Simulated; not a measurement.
Species: Ac2+. Configuration: [Rn] 6d1 (not the ground configuration).

Calculated with a radial shooting solver on a logarithmic mesh with Libxc functionals: Dirac Kohn-Sham, PBE, spin-unpolarised, spherical densities, finite nucleus; open shells fill j = l - 1/2 first; Fermi nuclear charge, rms radius 5.6697 fm.

Energy parts (hartree):
part                       energy
total                 -25772.8324
kinetic                31001.1210
electron-nucleus      -65970.5567
Hartree                 9646.6586
exchange-correlation    -450.0552

Orbitals (lengths in bohr, moments of r in powers of bohr; r(max) is where P^2 peaks):
orbital  occ.  eigenvalue (hartree)      <r^2>    r(max)      <r>   <1/r>
1s1/2       2             -3923.704  0.0002874  0.008617  0.01434   115.6
2s1/2       2             -724.0136   0.004257   0.05105  0.05946   29.03
2p1/2       2             -697.9645   0.002951   0.03672  0.04833   29.00
2p3/2       4             -578.5487   0.004120   0.04527  0.05815   21.93
3s1/2       2             -180.8539    0.02752    0.1439   0.1547   10.60
3p1/2       2             -168.8963    0.02479    0.1334   0.1455   10.51
3p3/2       4             -141.6303    0.03097    0.1504   0.1632   8.649
3d3/2       4             -122.2506    0.02335    0.1160   0.1410   8.552
3d5/2       6             -116.6244    0.02500    0.1206   0.1463   8.163
4s1/2       2             -45.26674     0.1288    0.3210   0.3376   4.534
4p1/2       2             -39.91155     0.1290    0.3172   0.3365   4.426
4p3/2       4             -32.92750     0.1575    0.3507   0.3724   3.785
4d3/2       4             -24.27429     0.1587    0.3393   0.3710   3.600
4d5/2       6             -22.97923     0.1680    0.3491   0.3819   3.464
4f5/2       6             -11.64127     0.1665    0.3000   0.3761   3.180
4f7/2       8             -11.31510     0.1714    0.3043   0.3817   3.129
5s1/2       2             -10.05717     0.5718    0.6754   0.7151   1.980
5p1/2       2              -8.03856     0.6284    0.6979   0.7480   1.868
5p3/2       4              -6.47241     0.7695    0.7699   0.8279   1.633
5d3/2       4              -3.51997      1.015    0.8438   0.9446   1.403
5d5/2       6              -3.29304      1.080    0.8683   0.9742   1.353
6s1/2       2              -1.93387      2.864     1.466    1.602  0.8251
6p1/2       2              -1.37311      3.633     1.613    1.799  0.7263
6p3/2       4              -1.12361      4.588     1.805    2.022  0.6347
6d3/2       1              -0.49900      9.659     2.442    2.910  0.4349
6d5/2       0              -0.47904      10.34     2.529    3.011  0.4192

The highest occupied level is 6d3/2 at -13.579 eV. The density falls to 0.001 e/bohr^3 at r = 4.16 bohr.

Time and hardware: the run behind this took 0.17 s on one thread (processor not recorded).
